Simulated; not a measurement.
Reactions of CH3ClO2Si, SMILES `O=C[SiH](O)Cl`.

Program: an electronic-structure code. Geometries: PBE0-D4/def2-TZVP. ΔE: electronic, gas phase. CCSD(T)/CBS adds triple-zeta CCSD(T) − MP2 to the extrapolated MP2 energy (def2 sets, frozen cores). This one scheme is used for every species. Functionals use def2-TZVPP. Elements past krypton have def2 core potentials. For Ge, Sn outer-core shells are correlated without core-valence functions, which leaves a few kJ/mol of doubt a bond. Scalar relativity is left out up to krypton. One conformer a species, not always the lowest.

| reaction | PBE0-D4 (kcal/mol) | ωB97X-V (kcal/mol) | MP2/CBS(def2) (kcal/mol) | CCSD/CBS(def2) (kcal/mol) |
| --- | --- | --- | --- | --- |
| `O=C[SiH](O)Cl` + `COC[SiH2]F` → `O[SiH](Cl)[SiH2]F` + `COCC=O` | -3.7 | -2.6 | -0.5 | -1.6 |
| `O=C[SiH](O)Cl` + `CO[BH][ZnH]` → `CO[SiH](O)C=O` + `Cl[BH][ZnH]` | 11.3 | 10.1 | 10.2 | 9.3 |
| `O=C[SiH](O)Cl` + `N=C(F)CO` → `O=C[SiH](O)CO` + `N=C(F)Cl` | 38.2 | 39.3 | 40.9 | 41.4 |
| `O=C[SiH](O)Cl` + `F[SiH](F)S` → `O=C[SiH](O)S` + `F[SiH](F)Cl` | -1.1 | -0.7 | -1.2 | -1.0 |
| `O=C[SiH](O)Cl` + `[SiH3]O[Si]S` → `O=C[SiH](Cl)O[SiH3]` + `O[Si]S` | -0.4 | -0.7 | -0.6 | -0.8 |
| `O=C[SiH](O)Cl` + `[GeH3][SnH3]` → `O=C[SiH](O)[SnH3]` + `[Cl][GeH3]` | 16.9 | 17.6 | 19.5 | 18.7 |
| `O=C[SiH](O)Cl` + `O[SiH](Cl)CF` → `O=C[SiH](O)CF` + `O[SiH](Cl)Cl` | 0.8 | 0.9 | 0.9 | 0.9 |
| `O=C[SiH](O)Cl` + `C1=CN1` → `O[SiH](Cl)C1=CN1` + `C=O` | -12.1 | -11.4 | -13.8 | -12.1 |
| `O=C[SiH](O)Cl` + `C=CCCCl` → `O[SiH](Cl)CCl` + `C=CCC=O` | -9.3 | -8.9 | -9.0 | -8.7 |
| `O=C[SiH](O)Cl` + `COB(O)F` → `O=C[SiH](O)O` + `COB(F)Cl` | 10.2 | 9.4 | 9.2 | 9.8 |

Q: Give the CCSD(T)/CBS values in the same order. (Best estimate.)

A: Computed: -1.3, 9.8, 40.3, -1.1, -0.7, 18.7, 0.9, -12.3, -8.5, 9.4 kcal/mol.

Largest T1 diagnostic: 0.016, for `CO[BH][ZnH]`.

Wall times of runs on species here (4 to 12 atoms): PBE0-D4/def2-TZVPP single point (31 runs), 0.35 to 9.5 s each on 2 to 4 threads; wB97X-V/def2-TZVPP single point (31 runs), 0.95 to 19 s each on 2 to 4 threads; CCSD(T)/def2-TZVPP single point (29 runs), 1 s to 6.7 min each on 2 to 4 threads, plus one NVIDIA H100 GPU for 2 of the runs; PBE0-D4/def2-TZVP vibrational analysis (20 runs), 4 s to 3.4 min each on 2 to 4 threads. They ran on various AMD EPYC, Arm Neoverse and Intel Xeon processors (where recorded). Some hosts and some GPUs were shared with other jobs. The program was a development build.
